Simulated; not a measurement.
Start from `BrC1O[SiH2]1` and change one element to get `FC1O[SiH2]1`.

PBE0-D4/def2-TZVP geometries, multiplicity 1.

Scalar relativity is left out up to krypton.

```
                                                                                  property  `BrC1O[SiH2]1`
                                                        LUMO energy (PBE0/def2-TZVPP) / eV           -1.13
                                                         HOMO energy (PBE/def2-TZVPP) / eV           -6.19
ideal-gas entropy at 298 K and 1 bar (rigid rotor, harmonic PBE0-D4/def2-TZVP) / J/(mol·K)             308
                                                     LUMO energy (ωB97M-V/def2-TZVPP) / eV            0.66
                                                      HOMO–LUMO gap (PBE0/def2-TZVPP) / eV            6.26
                                                       HOMO–LUMO gap (PBE/def2-TZVPP) / eV            4.22
```

**Question.** What does the change do to each property? (Best estimate.)

**Answer.** The program gave:
```
                                                                                  property  `FC1O[SiH2]1`  shift
                                                        LUMO energy (PBE0/def2-TZVPP) / eV          -0.90   0.23
                                                         HOMO energy (PBE/def2-TZVPP) / eV          -6.33  -0.14
ideal-gas entropy at 298 K and 1 bar (rigid rotor, harmonic PBE0-D4/def2-TZVP) / J/(mol·K)            284    -24
                                                     LUMO energy (ωB97M-V/def2-TZVPP) / eV           0.87   0.21
                                                      HOMO–LUMO gap (PBE0/def2-TZVPP) / eV           6.75   0.49
                                                       HOMO–LUMO gap (PBE/def2-TZVPP) / eV           4.60   0.38
```

With PBE0 the HOMO falls by 0.26 eV and the LUMO rises by 0.23 eV, so the gap widens by about 0.49 eV. PBE moves the HOMO by -0.14 eV and ωB97M-V by -0.33 eV.

Spin–orbit coupling is left out; it splits and shifts lone-pair levels of the heavy atoms by tenths of an eV.

Positive LUMOs are unbound, so they and the gaps depend on the basis.

Wall-clock times of runs on species here (7 atoms): PBE0-D4/def2-TZVPP single point (2 runs), 2.2 to 2.9 s each; B97M-V/def2-TZVPP single point (2 runs), 8 to 9.5 s each; wB97M-V/def2-TZVPP single point (2 runs), 9 to 13 s each; PBE0-D4/def2-TZVP relaxation (2 runs), 21 to 31 s each; PBE0-D4/def2-TZVP vibrational analysis (2 runs), 78 s to 1.8 min each. They ran on 2 threads of Arm Neoverse V1 or Arm Neoverse V2. The hosts were shared, so the times are rough. The program was a development build.
